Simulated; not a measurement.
Reactions of `FB[AsH2]`.

Calculated with an electronic-structure code (gas phase, PBE0-D4/def2-TZVP geometries, no zero-point term in ΔE). CBS: MP2 limit from def2 TZ/QZ plus the TZ coupled-cluster correction, frozen cores. This one scheme is used for every species. Functionals use def2-TZVPP. For As outer-core shells are correlated without core-valence functions, which leaves a few kJ/mol of doubt a bond. Scalar relativity is left out up to krypton. One conformer a species, not always the lowest.

| reaction | PBE0-D4 (kcal/mol) | CCSD/CBS(def2) (kcal/mol) |
| --- | --- | --- |
| `FB[AsH2]` + `C[SiH3]` → `[SiH3]CB[AsH2]` + H–F | 25.9 | 26.5 |
| `FB[AsH2]` + H₂ → `[AsH3]` + `BF` | -0.7 | -2.4 |
| `FB[AsH2]` + H₂ → `B[AsH2]` + H–F | 27.0 | 25.7 |
| `FB[AsH2]` + `O[SiH3]` → `[SiH3]O[AsH2]` + `BF` | 11.9 | 10.2 |
| `FB[AsH2]` + CH₃OH → `CO[AsH2]` + `BF` | 10.7 | 9.3 |
| `FB[AsH2]` + `BO` → `BOBF` + `[AsH3]` | -25.2 | -27.2 |

(1) Give the CCSD(T)/CBS values in the same order. (Estimate.)

Largest T1 diagnostic: 0.014, for `B[AsH2]`.

## Answers

(1) The calculation gave: 25.6, -1.2, 26.3, 10.4, 9.3, -26.4 kcal/mol.

Wall times of runs on species here (2 to 12 atoms): PBE0-D4/def2-TZVPP single point (14 runs), 0.05 to 3.5 s each; PBE0-D4/def2-TZVP vibrational analysis (14 runs), 0.15 s to 2.1 min each. They ran on 2 to 4 threads of various Arm Neoverse and Intel Xeon processors (where recorded). Some hosts were shared, and the program was a development build.
